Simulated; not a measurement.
Reactions of `N[SiH](F)Br`.

Isolated molecules relaxed with PBE0-D4/def2-TZVP; ΔE leaves out vibrations. CCSD(T)/CBS adds triple-zeta CCSD(T) − MP2 to the extrapolated MP2 energy (def2 sets, frozen cores). This one scheme is used for every species, atoms too. DFT in def2-TZVPP. No spin–orbit coupling; open shells (•) take unrestricted orbitals. Spin–orbit coupling would lower the free atoms: a little for F. def2 core potentials past Kr. Bonds to Br, Sb, Se are less sure, by a few kJ/mol each and by 10 to 20 or more in all where they break to atoms, as the def2 sets lack core-valence functions. Scalar relativity is left out up to krypton. One conformer a species, not always the lowest. Close contacts that the SMILES don't draw, and that count in the energies: Br···B 2.66 Å in `B[SiH](F)Br`.

| reaction | CCSD(T)/CBS(def2) (kJ/mol) |
| --- | --- |
| `N[SiH](F)Br` + `[OH][SbH2]` → `N[SiH](F)[O][SbH2]` + HBr | -34 |
| `N[SiH](F)Br` → F• + `N[SiH]Br`• | 672 |
| `N[SiH](F)Br` + BH₃ → `B[SiH](F)Br` + NH₃ | 91 |
| `N[SiH](F)Br` + `O=CO` → `O=CO[SiH](F)Br` + NH₃ | ? |
| `N[SiH](F)Br` + `CC` → `CC[SiH](F)Br` + NH₃ | 66 |
| `N[SiH](F)Br` + `N[SiH](N)F` → `N[Si@H](F)N[Si@H](N)F` + HBr | 20 |
| `N[SiH](F)Br` + CH₃OH → `N[SiH](Br)CO` + H–F | ? |
| `N[SiH](F)Br` → H–F + `N[Si]Br` | 268 |
| `N[SiH](F)Br` + HCl → `N[SiH](F)Cl` + HBr | ? |
| `N[SiH](F)Br` + H₂Se → `N[SiH](F)[SeH]` + HBr | 38 |

Q: Fill in the missing values. (An estimate is asked.)

A: the program gave: `N[SiH](F)Br` + `O=CO` → `O=CO[SiH](F)Br` + NH₃: -20.5 kJ/mol; `N[SiH](F)Br` + CH₃OH → `N[SiH](Br)CO` + H–F: +149.0 kJ/mol; `N[SiH](F)Br` + HCl → `N[SiH](F)Cl` + HBr: -5.1 kJ/mol.

Largest T1 diagnostic: 0.016, for `O=CO`.

Wall times of runs on species here (2 to 14 atoms): PBE0-D4/def2-TZVPP single point (22 runs), 0.15 to 6.5 s each on 2 to 4 threads, plus one NVIDIA H100 GPU for one of the runs; PBE0-D4/def2-TZVP vibrational analysis (18 runs), 1.2 s to 3.2 min each on 2 to 4 threads. They ran on various AMD EPYC and Arm Neoverse processors (where recorded). Some hosts and some GPUs were shared, so the times are rough. The program was a development build.
